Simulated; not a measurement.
Correlation energies from several functionals, in hartree. Species: Og [Rn] 5f14 6d10 7s2 7p6; Mc [Rn] 5f14 6d10 7s2 7p3; Og [Rn] 5f14 6d10 7s2 7p6; K4+ [Ne] 3s2 3p3. All-electron calculation, non-relativistic Kohn-Sham, PBE, spin-polarised, spherical densities, point nucleus. Program: a radial shooting solver on a logarithmic mesh with Libxc functionals. Every spin shell is full or empty, so the densities are truly spherical. Functionals are evaluated on that one density, not self-consistently.

| functional | Og | Mc | Og | K4+ |
|---|---|---|---|---|
| PW92 | -12.886 | -12.518 | -12.886 | -1.2617 |
| VWN5 | -12.934 | -12.566 | -12.934 | -1.2682 |
| Chachiyo | -12.761 | -12.395 | -12.761 | -1.2371 |
| PBEsol | -8.7232 | -8.4608 | -8.7232 | -0.67496 |
| P86 | -8.7845 | -8.5161 | -8.7845 | -0.65935 |
| PW91 | -8.3903 | -8.1368 | -8.3903 | -0.63821 |
| TPSS | -7.8527 | -7.6107 | -7.8527 | -0.57968 |
| revTPSS | -7.9072 | -7.6634 | -7.9072 | -0.59263 |
| SCAN | -7.9069 | -7.6690 | -7.9069 | -0.57419 |
| B95 | -9.8547 | -9.5406 | -9.8547 | -0.69787 |

Timing: 4 timed runs behind this needed 0.12 to 0.33 s of wall time each, on one thread (processor not recorded).
